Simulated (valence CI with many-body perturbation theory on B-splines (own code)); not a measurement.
Isoelectronic trend, 13 electrons, Si+ to Cn99+

Calculated by relativistic CI+MBPT: three valence electrons over a frozen Dirac-Fock core [Ne], radial functions for each j: 11 s, 11 p, 9 d, 7 f, 5 g, 2 h, 1 i, with the one-electron correlation potential Σ1, the two-electron term Σ2, the three-electron term Σ3, Breit, model QED; selected CI, second order for the rest (own B-spline code, finite nucleus). Basis and details of the method differ along the sequence, and some ions are missing.

Excitation energies in eV above the lowest level of each ion. Labels name the leading LS component, so a column can jump where levels mix; a blank means that no level of the computed list carries the label, and where several do, the lowest of them is shown. The ionisation energies from NIST are mostly theoretical or semi-empirical. By estimate, excited configurations hold to about 0.1 % in light ions and 0.5 % in heavy ones, terms of the ground configuration to 0.5 to 2 %, and small fine-structure intervals to 10 cm⁻¹ or more; near the neutral end and where shells cross, configurations can be misplaced by 0.1 to 0.6 eV.

| Ion | Lowest level | IE (eV) | IE, NIST (eV) | 3s.3p2 4P_1/2 | 3s2.3p 2P°_3/2 | 3s.3p2 2D_5/2 | 3s2.3d 2D_3/2 | 3s2.3d 2D_5/2 | 3s.3p.3d 4F°_3/2 | 3p3 2P°_3/2 |
| --- | --- | --- | --- | --- | --- | --- | --- | --- | --- | --- |
| Si+ | 3s2.3p 2P°_1/2 | 16.347 | 16.3458 | 5.298 | 0.03579 | 6.852 | 9.839 | 9.841 |  |  |
| Ti9+ | 3s2.3p 2P°_1/2 | 216.8 | 215.92 ± 0.12 | 19.88 | 0.9363 | 26.36 | 42.81 | 42.88 | 57.55 | 57.39 |
| Cu16+ | 3s2.3p 2P°_1/2 | 556.55 | 552.8 ± 2.1 | 34.36 | 4.123 | 46.84 | 71.18 | 71.69 | 96.84 | 99.13 |
| Kr23+ | 3s2.3p 2P°_1/2 | 1051.1 | 1042 ± 5 | 51.07 | 12.07 | 75.85 | 104.5 | 106.1 | 141.5 | 154.8 |
| Ru31+ | 3s2.3p 2P°_1/2 | 1811.6 | 1794 ± 8 | 72.47 | 31.55 | 129.5 | 148.5 | 159.3 | 203.3 | 190.7 |
| Sb38+ | 3s2.3p 2P°_1/2 | 2655 | 2654 ± 4 | 92.49 | 63.18 |  | 207.0 | 227.5 | 273.9 | 260.2 |
| Ce45+ | 3s2.3p 2P°_1/2 | 3673.7 | 3672 ± 4 | 113.6 | 115.3 | 221.4 | 285.6 | 302.8 | 366.6 | 352.6 |
| Tb52+ | 3s2.3p 2P°_1/2 | 4878.8 | 4877 ± 4 | 136.0 | 196.8 | 323.2 | 394.2 | 431.6 | 490.9 | 477.2 |
| Hf59+ | 3s2.3p 2P°_1/2 | 6284.9 | 6284 ± 7 | 160.2 | 319.1 | 467.6 | 544.6 | 608.6 | 659.0 | 645.7 |
| Au66+ | 3s2.3p 2P°_1/2 | 7910.8 | 7910 ± 40 | 186.7 | 497.6 | 670.7 | 752.7 | 853.4 | 873.6 |  |
| Fr74+ | 3s2.3p 2P°_1/2 | 10070 | 10070 ± 90 | 220.1 | 797.6 | 1002 | 1088 | 1248 | 1233 | 1251 |
| Cf85+ | 3s2.3p 2P°_1/2 | 13659 | 13660 ± 220 | 271.5 | 1460 | 1712 | 1804 | 2081 | 1982 | 2011 |
| Db92+ | 3s2.3p 2P°_1/2 | 16402 | 16400 ± 400 | 304.2 | 2109 | 2390 | 2412 | 2870 | 2686 | 2722 |
| Cn99+ | 3s2.3p 2P°_1/2 | 19601 |  | 327.6 | 3028 | 3329 | 3439 | 3960 | 3649 | 3688 |

Problem. Does the computed ground configuration or its J change in this range?

Solution. No, it stays 3s2.3p with J = 1/2; its leading component is 94 % 2P° at the start and 100 % 2P° at the end, where the leading jj configuration holds 100 %.

Shares of the ionisation energy in eV, for some of the ions:

| Ion | Σ1 | Σ2 | Σ3 | Breit | QED |
| --- | --- | --- | --- | --- | --- |
| Si+ | 0.162 | -0.100 | -0.00370 | -0.00293 | 0.000981 |
| Cu16+ | 0.762 | -0.194 | -0.0440 | -0.271 | 0.0186 |
| Ru31+ | 0.951 | -0.171 | -0.0594 | -1.44 | 0.0523 |
| Ce45+ | 1.07 | -0.128 | -0.0681 | -4.04 | 0.0439 |
| Hf59+ | 1.18 | -0.0672 | -0.0765 | -8.97 | -0.164 |
| Fr74+ | 1.33 | 0.0254 | -0.0886 | -18.4 | -1.04 |
| Db92+ | 1.62 | 0.216 | -0.113 | -39.5 | -4.35 |

Timing: 14 timed runs behind this took 76 s to 1.9 min of wall time each (median 95 s), on one thread of various AMD EPYC, Arm Neoverse and Intel Xeon processors. The hosts were shared, so the times are rough.
